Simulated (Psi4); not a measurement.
C3H12InP (SMILES P.[CH3][In]([CH3])[CH3]), singlet, geometry from GFN2-xTB (such geometries of metal compounds can be far from the true shape) (core potentials on In); PBE/def2-SVPD (Psi4).

Here is a job for Psi4.
```
memory 2 GB

molecule mol {
0 1
In   -0.023917    0.282255    0.475648
C     2.161431    0.657675    0.739429
H     2.680967   -0.269272    0.978576
H     2.345105    1.371091    1.542116
H     2.577317    1.065245   -0.181951
C    -1.095190   -1.329910    1.593437
H    -2.023259   -1.586256    1.082397
H    -1.339662   -1.012914    2.606672
H    -0.471856   -2.221467    1.655654
C    -1.234366    1.752802   -0.706993
H    -1.656595    2.515220   -0.052910
H    -2.058466    1.252246   -1.216781
H    -0.613659    2.252096   -1.451215
P     0.192945   -1.295643   -1.996139
H     0.634187   -2.358206   -2.767412
H     0.353049   -0.372805   -3.015818
H    -1.140601   -1.514242   -2.299242
}

set {
  basis def2-svpd
  reference rks
}

energy('pbe')
print_variables()
```

It wrote (shortened):

```
   => Loading Basis Set <=

    Name: DEF2-SVPD
    Role: ORBITAL
    Keyword: BASIS

    !!!  WARNING: ECP capability is in beta. Please check occupations closely.  !!!

         ---------------------------------------------------------
                                   SCF
               by Justin Turney, Rob Parrish, Andy Simmonett
                          and Daniel G. A. Smith
                              RKS Reference
         ---------------------------------------------------------

  ==> Geometry <==

    Molecular point group: c1
    Full point group: C1

    Geometry (in Angstrom), charge = 0, multiplicity = 1:

       Center              X                  Y                   Z               Mass
    ------------   -----------------  -----------------  -----------------  -----------------
         IN          -0.026450982500     0.259664489600     0.428259530807   114.903878776000
         C            2.158897017500     0.635084489600     0.692040530807    12.000000000000
         H            2.678433017500    -0.291862510400     0.931187530807     1.007825032230
         H            2.342571017500     1.348500489600     1.494727530807     1.007825032230
         H            2.574783017500     1.042654489600    -0.229339469193     1.007825032230
         C           -1.097723982500    -1.352500510400     1.546048530807    12.000000000000
         H           -2.025792982500    -1.608846510400     1.035008530807     1.007825032230
         H           -1.342195982500    -1.035504510400     2.559283530807     1.007825032230
         H           -0.474389982500    -2.244057510400     1.608265530807     1.007825032230
         C           -1.236899982500     1.730211489600    -0.754381469193    12.000000000000
         H           -1.659128982500     2.492629489600    -0.100298469193     1.007825032230
         H           -2.060999982500     1.229655489600    -1.264169469193     1.007825032230
         H           -0.616192982500     2.229505489600    -1.498603469193     1.007825032230
         P            0.190411017500    -1.318233510400    -2.043527469193    30.973761998420
         H            0.631653017500    -2.380796510400    -2.814800469193     1.007825032230
         H            0.350515017500    -0.395395510400    -3.063206469193     1.007825032230
         H           -1.143134982500    -1.536832510400    -2.346630469193     1.007825032230

  Running in c1 symmetry.

  Rotational constants: A =      0.06795  B =      0.04363  C =      0.04284 [cm^-1]
  Rotational constants: A =   2036.97069  B =   1308.00485  C =   1284.33206 [MHz]
  Nuclear repulsion =  333.895948117654029

  Charge       = 0
  Multiplicity = 1
  Electrons    = 66
  Nalpha       = 33
  Nbeta        = 33

  ==> Algorithm <==

  SCF Algorithm Type is DF.
  DIIS enabled.
  MOM disabled.
  Fractional occupation disabled.
  Guess Type is SAD.
  Energy threshold   = 1.00e-06
  Density threshold  = 1.00e-06
  Integral threshold = 1.00e-12

  ==> Primary Basis <==

  Basis Set: DEF2-SVPD
    Blend: DEF2-SVPD
    Number of shells: 94
    Number of basis functions: 212
    Number of Cartesian functions: 223
    Spherical Harmonics?: true
    Max angular momentum: 2

  Core potential: DEF2-SVPD
    Number of shells: 4
    Number of ECP primitives: 18
    Number of ECP core electrons: 28
    Max angular momentum: 3

  ==> DFT Potential <==

   => LibXC <=

    Version 7.1.2
    S. Lehtola, C. Steigemann, M. J. T. Oliveira, and M. A. L. Marques,  SoftwareX 7, 1–5 (2018) (10.1016/j.softx.2017.11.002)

   => Composite Functional: PBE <=

    PBE GGA Exchange-Correlation Functional

    J.P. Perdew et. al., Phys. Rev. Lett., 77(18), 3865-3868, 1996

    Deriv               =              1
    GGA                 =           TRUE
    Meta                =          FALSE

    Exchange Hybrid     =          FALSE
    MP2 Hybrid          =          FALSE

   => Exchange Functionals <=

    1.0000     XC_GGA_X_PBE

   => Correlation Functionals <=
[...]

    J tasked:                   Yes
    K tasked:                    No
    wK tasked:                   No
    Algorithm:                 Core
    Schwarz Cutoff:           1E-12
    Mask sparsity (%):       3.1951
    Fitting Condition:        1E-10

   => Auxiliary Basis Set <=

  Basis Set: (DEF2-SVPD AUX)
    Blend: DEF2-UNIVERSAL-JKFIT
    Number of shells: 231
    Number of basis functions: 787
    Number of Cartesian functions: 971
    Spherical Harmonics?: true
    Max angular momentum: 5

  Minimum eigenvalue in the overlap matrix is 3.3427153985E-04.
  Reciprocal condition number of the overlap matrix is 3.8347506660E-05.
    Using symmetric orthogonalization.

  ==> Pre-Iterations <==

  SCF Guess: Superposition of Atomic Densities via on-the-fly atomic UHF (no occupation information).

   -------------------------
    Irrep   Nso     Nmo
   -------------------------
     A        212     212
   -------------------------
    Total     212     212
   -------------------------

  ==> Iterations <==

                           Total Energy        Delta E     RMS |[F,P]|

   @DF-RKS iter SAD:  -650.89694507262527   -6.50897e+02   0.00000e+00
   @DF-RKS iter   1:  -651.20466621354888   -3.07721e-01   7.00353e-03 ADIIS/DIIS
   @DF-RKS iter   2:  -645.57061979863317    5.63405e+00   1.19245e-02 ADIIS/DIIS
   @DF-RKS iter   3:  -651.92701219286187   -6.35639e+00   3.27399e-03 ADIIS/DIIS
   @DF-RKS iter   4:  -652.40468396725805   -4.77672e-01   1.27233e-03 ADIIS/DIIS
   @DF-RKS iter   5:  -652.44578470523857   -4.11007e-02   4.79955e-04 ADIIS/DIIS
   @DF-RKS iter   6:  -652.45084619289321   -5.06149e-03   1.60122e-04 ADIIS/DIIS
   @DF-RKS iter   7:  -652.45127649131257   -4.30298e-04   9.89450e-05 DIIS
   @DF-RKS iter   8:  -652.45154087751291   -2.64386e-04   1.28868e-05 DIIS
   @DF-RKS iter   9:  -652.45154458057459   -3.70306e-06   4.96781e-06 DIIS
   @DF-RKS iter  10:  -652.45154540230351   -8.21729e-07   4.05034e-07 DIIS
  Energy and wave function converged.

  ==> Post-Iterations <==

   Electrons on quadrature grid:
      Ntotal   =   66.0001667663 ; deviation = 1.668e-04

    Orbital Energies [Eh]
    ---------------------

    Doubly Occupied:

[...]
    Virtual:

[...]
    Final Occupation by Irrep:
              A
    DOCC [    33 ]
    NA   [    33 ]
    NB   [    33 ]

  @DF-RKS Final Energy:  -652.45154540230351

   => Energetics <=

    Nuclear Repulsion Energy =            333.8959481176540294
    One-Electron Energy =               -1633.2142291308214226
    Two-Electron Energy =                 707.1146014582006956
    DFT Exchange-Correlation Energy =     -60.2478658473367332
    Empirical Dispersion Energy =           0.0000000000000000
    VV10 Nonlocal Energy =                  0.0000000000000000
    Total Energy =                       -652.4515454023035090

Computation Completed

Properties will be evaluated at   0.000000,   0.000000,   0.000000 [a0]

Properties computed using the SCF density matrix

 Multipole Moments:

 ------------------------------------------------------------------------------------
     Multipole            Electronic (a.u.)      Nuclear  (a.u.)        Total (a.u.)
 ------------------------------------------------------------------------------------

 L = 1.  Multiply by 2.5417464519 to convert [e a0] to [Debye]
 Dipole X            :         -0.9366528            0.9494970            0.0128441
 Dipole Y            :         17.3015754          -17.7523247           -0.4507494
 Dipole Z            :         30.2802548          -31.0780427           -0.7977879
 Magnitude           :                                                    0.9164091

 ------------------------------------------------------------------------------------

  Variable Map:
  ----------------------------------------------------------------------------
[...]
  Array Variable Map:
  ----------------------------------------------------------------------------
[...]
[...]
```
